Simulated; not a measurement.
Reactions of CH3AlCl2, SMILES `Cl[CH2][AlH][Cl]`.

Program: an electronic-structure code. Geometries: PBE0-D4/def2-TZVP. ΔE: electronic, gas phase. CBS: MP2 limit from def2 TZ/QZ plus the TZ coupled-cluster correction, frozen cores. This one scheme is used for every species. DFT in def2-TZVPP. def2 core potentials past Kr. For Se, Te outer-core shells are correlated without core-valence functions, which leaves a few kJ/mol of doubt a bond. Scalar relativity is left out up to krypton. One conformer a species, not always the lowest. Close contacts that the SMILES don't draw, and that count in the energies: Al···Cl 2.46 Å in `Cl[CH2][AlH][Cl]`; Cl···Al 2.48 Å in `[SiH3][CH2][AlH][CH2]Cl`; Cl···Al 2.46 Å in `C[SiH2][AlH][CH2]Cl`; Cl···Al 2.70 Å in `[NH2][AlH][CH2]Cl`.

```json
{"reaction": "`Cl[CH2][AlH][Cl]` + `[SeH][SiH]1C[SiH2]1` → `Cl[CH2][AlH][SeH]` + `Cl[SiH]1C[SiH2]1`", "ωB97X-V (kcal/mol)": "6.4", "MP2/CBS(def2) (kcal/mol)": "6.6"}
{"reaction": "`Cl[CH2][AlH][Cl]` + H₂O → `[OH][AlH][Cl]` + `CCl`", "ωB97X-V (kcal/mol)": "-33.1", "MP2/CBS(def2) (kcal/mol)": "-32.5"}
{"reaction": "`Cl[CH2][AlH][Cl]` + `C[SiH3]` → `[SiH3][CH2][AlH][CH2]Cl` + HCl", "ωB97X-V (kcal/mol)": "37.3", "MP2/CBS(def2) (kcal/mol)": "37.6"}
{"reaction": "`Cl[CH2][AlH][Cl]` + CH₃SH → `C[S][AlH][Cl]` + `CCl`", "ωB97X-V (kcal/mol)": "-24.6", "MP2/CBS(def2) (kcal/mol)": "-25.9"}
{"reaction": "`Cl[CH2][AlH][Cl]` + `F[SiH]1CO1` → `[Cl][AlH][SiH]1CO1` + `FCCl`", "ωB97X-V (kcal/mol)": "52.2", "MP2/CBS(def2) (kcal/mol)": "58.7"}
{"reaction": "`Cl[CH2][AlH][Cl]` + H₂Se → `Cl[CH2][AlH][SeH]` + HCl", "ωB97X-V (kcal/mol)": "13.2", "MP2/CBS(def2) (kcal/mol)": "11.5"}
{"reaction": "`Cl[CH2][AlH][Cl]` + `C[SiH3]` → `C[SiH2][AlH][CH2]Cl` + HCl", "ωB97X-V (kcal/mol)": "39.4", "MP2/CBS(def2) (kcal/mol)": "41.7"}
{"reaction": "`Cl[CH2][AlH][Cl]` + NH₃ → `[NH2][AlH][Cl]` + `CCl`", "ωB97X-V (kcal/mol)": "-22.3", "MP2/CBS(def2) (kcal/mol)": "-22.3"}
{"reaction": "`Cl[CH2][AlH][Cl]` + `[SiH3][TeH]` → `[SiH3][Te]CCl` + `[AlH2][Cl]`", "ωB97X-V (kcal/mol)": "13.9", "MP2/CBS(def2) (kcal/mol)": "11.4"}
{"reaction": "`Cl[CH2][AlH][Cl]` + NH₃ → `[NH2][AlH][CH2]Cl` + HCl", "ωB97X-V (kcal/mol)": "19.0", "MP2/CBS(def2) (kcal/mol)": "19.8"}
```

Give the CCSD(T)/CBS values in the same order. (An estimate is asked.)

Computed: 6.5, -32.0, 36.8, -25.1, 55.0, 11.8, 39.3, -21.9, 12.7, 19.1 kcal/mol.

Largest T1 diagnostic: 0.015, for `[Cl][AlH][SiH]1CO1`.

Wall-clock times of runs on species here (2 to 13 atoms): PBE0-D4/def2-TZVPP single point (23 runs), 0.2 to 4.6 s each; wB97X-V/def2-TZVPP single point (23 runs), 0.5 to 11 s each; PBE0-D4/def2-TZVP relaxation (22 runs), 0.65 s to 2.4 min each; PBE0-D4/def2-TZVP vibrational analysis (20 runs), 0.8 s to 3.6 min each; CCSD(T)/def2-TZVPP single point (23 runs), 0.25 s to 4.3 min each. They ran on 2 to 4 threads of various AMD EPYC, Arm Neoverse and Intel Xeon processors (where recorded). Some hosts were shared, and the program was a development build.
